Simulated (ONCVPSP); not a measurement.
**Scattering properties, ONCV potential for U (Z = 92)**

* Element: uranium (U)
* Generator: ONCVPSP 4.0.1
* Type: optimised norm-conserving Vanderbilt (ONCV)
* Functional: LDA (Perdew-Zunger)
* Relativity: scalar-relativistic
* Frozen core: [Xe] 4f14 5d10
* Valence charge: 14
* Reference configuration: 5f3 6s2 6p6 6d1 (charge +2)
* Partial waves: 6s: rc 2.50 bohr, ncon 4, nbas 9, qcut 4.6 1/bohr, 2 projectors, debl 3.3 Ha; 6p: rc 1.70 bohr, ncon 3, nbas 7, qcut 4.9 1/bohr, 1 projector; 6d: rc 2.90 bohr, ncon 4, nbas 9, qcut 3.7 1/bohr, 2 projectors, debl 0.6 Ha; 5f: rc 2.05 bohr, ncon 4, nbas 9, qcut 7.7 1/bohr, 3 projectors, debl 3.1 Ha
* Local potential: polynomial inside 1.70 bohr (lpopt 5, dvloc0 4 Ha)
* Core correction: polynomial model core, fcfact 0.75

In the s channel the program set the typed energies aside and used -2.252, 0.050 Ha.

The phase is arctan(r·R′/R) of the radial function R(r), unwrapped; energies in Ha, scanned from -4 to 5 Ha. A pole is an energy at which the radial function vanishes at the test radius. The pseudo phase is shifted by a multiple of π to meet the all-electron one at the reference energy, and phase errors are pseudo minus all-electron; the curves can meet again beyond the range given. Levels narrower than the energy grid can be missing from the lists of poles.

| channel | radius (bohr) | reference energy (Ha) | poles, all-electron | poles, pseudo | unbroken range about the reference energy with phases within 0.05 rad | phase error 1 Ha above the reference energy (rad) |
| --- | --- | --- | --- | --- | --- | --- |
| s | 2.53 | -2.25 | -2.12, 2.15 | -2.12, 2.01, 3.57 | below 2.5 | -0.000 |
| p | 1.73 | -1.34 | 1.54 | 1.07 | below 1.4 | -0.008 |
| d | 2.94 | -0.53 | 0.01, 3.23 | 0.01, 2.99 | below 3.5 | -0.000 |
| f | 2.08 | -0.61 | -0.25, 4.52 | -0.25, 4.52 | the whole range | +0.000 |

Note: no bound ghost flagged; GHOST(+) flagged for s at 86.4 eV.

Phases in the p channel:

```csv
E (Ha),all-electron,pseudo
-3.98,1.137,1.121
-3.50,1.038,1.018
-3.02,0.867,0.843
-2.54,0.532,0.505
-2.06,-0.100,-0.118
-1.58,-0.751,-0.753
-1.10,-1.105,-1.105
-0.62,-1.285,-1.290
-0.14,-1.390,-1.401
0.34,-1.460,-1.479
0.82,-1.512,-1.541
1.30,-1.553,-1.599
1.78,-1.588,-1.667
2.26,-1.621,-1.770
2.74,-1.654,-2.036
3.22,-1.690,-3.471
3.70,-1.731,-4.362
4.18,-1.784,-4.541
4.66,-1.859,-4.620
```

The phases are scanned on a grid, which can step over a narrow ghost, so a range of agreement may be shorter than given.

The ONCVPSP run behind this took 7.6 s on one thread (processor not recorded).
